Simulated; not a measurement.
Calculated with an electronic-structure code (gas phase, PBE0-D4/def2-TZVP geometries, no zero-point term in ΔE). CCSD(T)/CBS is the MP2 limit (def2-TZVPP, def2-QZVPP) plus CCSD(T) − MP2 in def2-TZVPP, frozen cores. Functionals use def2-TZVPP. One conformer a species, not always the lowest.

Consider the formal exchange of groups at the Al–N bond: `CC[NH][AlH2]` + `C[CH2][AlH2]` → `C[CH2][AlH][AlH2]` + `CCN`.

```tsv
level	ΔE (kJ/mol)
B97M-V	111.0
B2PLYP	104.7
PBE-QIDH	93.8
BHLYP	102.3
HF/def2-SVP	103.9
CCSD/def2-SVP	105.2
CCSD(T)/def2-SVP	106.1
MP2/def2-QZVPP	111.2
```

(1) What does CCSD(T)/CBS give? (Best estimate.)

Largest T1 diagnostic among the species: 0.011.

## Answers

(1) Computed: +98.3 kJ/mol. The listed levels differ from it by 12.7, 6.4, -4.5, 4.0, 5.6, 6.9, 7.8, 12.9 kJ/mol.

At CCSD(T), def2-SVP lies +7.8 kJ/mol from the extrapolated value and def2-TZVPP −0.9 kJ/mol. The D4 term adds +3.1 kJ/mol with B3LYP and +1.4 kJ/mol with PBE0; it sums over pairs of atoms, weighted by their polarisabilities, and B3LYP, whose exchange is more repulsive, gets the larger term. Leaving LDA and LC-ωPBE aside and taking each functional with its dispersion term where it has one, the values, not all of them listed here, spread over 27.2 kJ/mol, from PBE-D4 to B97M-V. LDA lies +9.4 kJ/mol from PBE without D4.

B3LYP here is the variant with VWN-RPA as its local correlation; programs differ in this.

CCSD(T)/CBS has its own doubt, a few kJ/mol and more with outer-core shells, so smaller differences from it don't rank the levels.

Wall times of runs on species here (10 to 12 atoms): PBE-D4/def2-TZVPP single point (4 runs), 1.2 to 4.7 s each; LC-wPBE/def2-TZVPP single point (2 runs), 4.3 to 4.6 s each; MP2/def2-QZVPP single point (4 runs), 8.5 to 47 s each; CCSD(T)/def2-TZVPP single point (4 runs), 18 s to 11 min each. They ran on 2 threads of Arm Neoverse V1 (where recorded). Some hosts were shared, and the program was a development build.
